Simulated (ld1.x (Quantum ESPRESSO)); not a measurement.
## Pseudopotential generation for cobalt (Co): TM, PBE, scalar-relativistic.

The input file (ld1.x (Quantum ESPRESSO) 7.5):

```
&input
   title='Co', zed=27., rel=1, dft='PBE', iswitch=3,
   config='[Ar] 3d8 4s1 4p0',
   nld=3, rlderiv=3.15, eminld=-2.0, emaxld=5.0, deld=0.02
 /
 &inputp
   pseudotype=2, tm=.true., lloc=0,
   nlcc=.false.,
   file_pseudopw='Co.UPF', file_wfcaegen='ae.wfc', file_wfcncgen='nc.wfc', file_beta='beta', file_chi='chi'
 /
3
4P  2  1   0.00   0.00  2.90  2.90  0.0
3D  3  2   8.00   0.00  1.75  1.75  0.0
4S  1  0   1.00   0.00  2.35  2.35  0.0
 &test
   configts(1)='3d8 4s1 4p0'
 /
```

Command:

```bash
ld1.x < Co.in > Co.out
```

Output (shortened: banner, matrices, multipoles, cross overlaps and the repeated all-electron block are left out):

```
Program LD1 v.7.5
     --------------------------- All-electron run ----------------------------

     Co
     scalar relativistic calculation

     atomic number is 27.00
     dft =PBE   lsd =0 sic =0 latt =0  beta=0.20 tr2=1.0E-14
     Exchange-correlation= PBE
                           (   1   4   3   4   0   0   0)
     mesh =1193 r(mesh) =  99.89935 a.u. xmin = -7.00 dx = 0.01250
     1 Ry =  13.60569312 eV, c = 137.03599908

     n l     nl                  e(Ry)          e(Ha)          e(eV)
     1 0     1S 1( 2.00)      -557.7360      -278.8680     -7588.3842
     2 0     2S 1( 2.00)       -65.6860       -32.8430      -893.7029
     2 1     2P 1( 6.00)       -56.2042       -28.1021      -764.6976
     3 0     3S 1( 2.00)        -7.1738        -3.5869       -97.6050
     3 1     3P 1( 6.00)        -4.4814        -2.2407       -60.9728
     3 2     3D 1( 8.00)        -0.3114        -0.1557        -4.2370
     4 0     4S 1( 1.00)        -0.3215        -0.1608        -4.3743
     4 1     4P 1( 0.00)        -0.0595        -0.0297        -0.8092

     final scf error:  9.2E-15 reached in  27 iterations

     Etot =   -2786.383253 Ry,   -1393.191627 Ha,  -37910.675469 eV

     Ekin =    2822.312111 Ry,    1411.156055 Ha,   38399.512473 eV
     Encl =   -6683.407462 Ry,   -3341.703731 Ha,  -90932.390948 eV
     Eh   =    1193.760435 Ry,     596.880218 Ha,   16241.938147 eV
     Exc  =    -119.048337 Ry,     -59.524169 Ha,   -1619.735142 eV

     normalization and overlap integrals

     s(1S/1S) =  1.000000  <r> =   0.0562  <r2> =    0.0042  r(max) =   0.0366
     s(2S/2S) =  1.000000  <r> =   0.2554  <r2> =    0.0770  r(max) =   0.2131
     s(2P/2P) =  1.000000  <r> =   0.2249  <r2> =    0.0621  r(max) =   0.1723
     s(3S/3S) =  1.000000  <r> =   0.7769  <r2> =    0.6980  r(max) =   0.6731
     s(3P/3P) =  1.000000  <r> =   0.8223  <r2> =    0.8003  r(max) =   0.6816
     s(3D/3D) =  1.000000  <r> =   1.1861  <r2> =    2.0215  r(max) =   0.6816
     s(4S/4S) =  1.000000  <r> =   3.1074  <r2> =   11.3829  r(max) =   2.4392
     s(4P/4P) =  1.000000  <r> =   5.1634  <r2> =   32.7847  r(max) =   3.7310

     ------------------------ End of All-electron run ------------------------

     --------------------- Generating NC pseudopotential ---------------------

      Generating local pot.: lloc=0, matching radius rcloc =   2.3500

      Wfc   4P  rcut= 2.870  Using Troullier-Martins method

      Wfc   3D  rcut= 1.740  Using Troullier-Martins method

     ------------------- End of pseudopotential generation -------------------

     Computing logarithmic derivative in   3.15167
     Computing logarithmic derivative in   3.15167
     Computing the partial wave expansion
       no projector for channel:   0
     R is outside the sphere for l=    1 j= 0.00
     R is outside the sphere for l=    2 j= 0.00

     ---------------------- Testing the pseudopotential ----------------------

     Co
     scalar relativistic calculation

     atomic number is 27.00   valence charge is  9.00
     dft =PBE   lsd =0 sic =0 latt =0  beta=0.20 tr2=1.0E-14
     mesh =1193 r(mesh) =  99.89935 xmin = -7.00 dx = 0.01250

     n l     nl             e AE (Ry)        e PS (Ry)    De AE-PS (Ry)
     3 2     3D   1( 8.00)       -0.31141       -0.31141        0.00000
     1 0     4S   1( 1.00)       -0.32150       -0.32150        0.00000
     2 1     4P   1( 0.00)       -0.05948       -0.05948       -0.00000

     eps = 7.7E-15  iter = 21

     Etot =   -2786.383253 Ry,   -1393.191627 Ha,  -37910.675469 eV
     Etotps =   -54.936730 Ry,     -27.468365 Ha,    -747.452295 eV

     Ekin =      81.172747 Ry,      40.586374 Ha,    1104.411489 eV
     Encl =     -89.134726 Ry,     -44.567363 Ha,   -1212.739732 eV
     Ehrt =      55.144363 Ry,      27.572182 Ha,     750.277285 eV
     Ecxc =     -10.301816 Ry,      -5.150908 Ha,    -140.163354 eV
     Epseu=     -91.817298 Ry,     -45.908649 Ha,   -1249.237983 eV

     ---------------------- End of pseudopotential test ----------------------
```

Generation and configuration tests took about 1.4 s on one core of a shared server CPU.
